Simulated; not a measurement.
Results of a calculation; reference values are marked as such.
Q: The mendelevium ion Md+ is in [Rn] 5f(5/2: 6, 7/2: 7) 7s1. Level of theory: Dirac Kohn-Sham, PBE, spin-unpolarised, spherical densities, finite nucleus; Fermi nuclear charge, rms radius of each element as measured or else 0.836 A^(1/3) + 0.57 fm (a radial shooting solver on a logarithmic mesh with Libxc functionals). Sub-shells are occupied by j as written (lower j first in brackets). One electron is removed from 5f7/2, 5f5/2, 7s1/2, 6p3/2 in turn, with full relaxation. Which removal costs least, and what does each cost?

A: 7s1/2 12.766 eV; 5f7/2 18.078 eV; 5f5/2 20.339 eV; 6p3/2 34.504 eV. The 7s1/2 electron leaves first.

Cost: 5 timed runs behind this needed 0.21 to 0.32 s of wall time each (median 0.22 s), on one thread (processor not recorded).
